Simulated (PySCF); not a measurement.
Numbering as in the mapped SMILES `[CH3:1][O:2][C@H:3]1[CH:4]=[CH:5][CH2:6][CH2:7][CH2:8]1`; H(Xn) means a hydrogen on atom n. Ha(C6), Ha(C7), Ha(C8) are cis to O2 on the ring; Hb(C6), Hb(C7), Hb(C8) are trans to O2 on the ring.

PySCF 2.14 calculation with GIAO PBE0/pcSseg-1 shieldings and coordinates at the PBE0-D3(BJ)/def2-SVP level; non-relativistic Hamiltonian, one computed conformer, rapidly exchanging positions averaged, no solvent.

δ = σ(ref) − σ, references computed at the same level: 13C (σ = 184.41 ppm) against TMS.

Question: Do the 13C shifts follow the atomic charges (in e)? Tabulate both.

Answer: 
| atoms | hybridisation | δ (ppm) | σ para (ppm) | Hirshfeld | IAO | Mulliken | ESP-fitted |
| --- | --- | --- | --- | --- | --- | --- | --- |
| C4 | sp2 | 141.2 | -210 | -0.06 | -0.17 | -0.11 | -0.52 |
| C5 | sp2 | 135.6 | -205 | -0.05 | -0.15 | -0.17 | -0.04 |
| C3 | sp3 | 77.7 | -139 | +0.04 | +0.09 | +0.07 | +0.59 |
| C1 | sp3 | 56.4 | -115 | -0.04 | -0.19 | -0.03 | -0.15 |
| C8 | sp3 | 28.4 | -93 | -0.08 | -0.27 | -0.21 | -0.28 |
| C6 | sp3 | 28.0 | -90 | -0.07 | -0.26 | -0.18 | -0.10 |
| C7 | sp3 | 22.7 | -85 | -0.06 | -0.25 | -0.23 | -0.02 |

Correlation coefficients of δ with charge over these carbons: Hirshfeld +0.23, IAO +0.41, Mulliken +0.27, ESP-fitted -0.15; with the paramagnetic shielding -1.00. Among the 5 sp3 carbons alone: Hirshfeld +0.93, IAO +0.91, Mulliken +0.99, ESP-fitted +0.76. With so few points, grouped by hybridisation, these coefficients are fragile. Charge is one influence among several: hybridisation and low-lying excitations act through the paramagnetic term.

Shifts are as computed. Against solution values, carbons near 30 ppm lie about +2 ppm off and those near 130 ppm about +5 ppm. Of 1211 compounds with measured shifts, 218 miss one by over three times the rms of a fit or turn the order of signals round; such compounds aren't used in these exercises.

Run time: the PBE0/pcSseg-1 NMR shielding run behind this (20 atoms in its input) took 37 s on one thread (processor not recorded).
